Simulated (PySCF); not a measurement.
The numbers are results of PBE0-D4/def2-TZVP // PBE0-D4/def2-SVP (PySCF), not measurements. Gas-phase values, no solvent. One relaxed conformer stands for a flexible species; it need not be the lowest. Delta-SCF ions had no search for a lower state. Excitations are Tamm–Dancoff values on a coarser integration grid. The basis has no diffuse functions, so Rydberg states are missing or too high.

Reference species: [In(F)3(CH3OH)] (neutral, multiplicity 1).

```json
{
  "vertical ionisation energy (Delta-SCF)": "12.19 eV",
  "LUMO": "-2.34 eV",
  "T1 excitation (TDA)": "5.87 eV",
  "HOMO": "-10.05 eV"
}
```

Changed species: [In(F)3(O(CH3)2)] (adduct with O(CH3)2; the reference has adduct with CH3OH).

Q: What does the change do to the vertical ionisation energy (Delta-SCF), LUMO, T1 excitation (TDA) and HOMO?

A: the vertical ionisation energy (Delta-SCF) drops by 0.59 eV, to 11.60 eV; the LUMO rises by 0.26 eV, to -2.08 eV; the T1 excitation (TDA) increases by 0.03 eV, to 5.90 eV; the HOMO rises by 0.58 eV, to -9.47 eV.
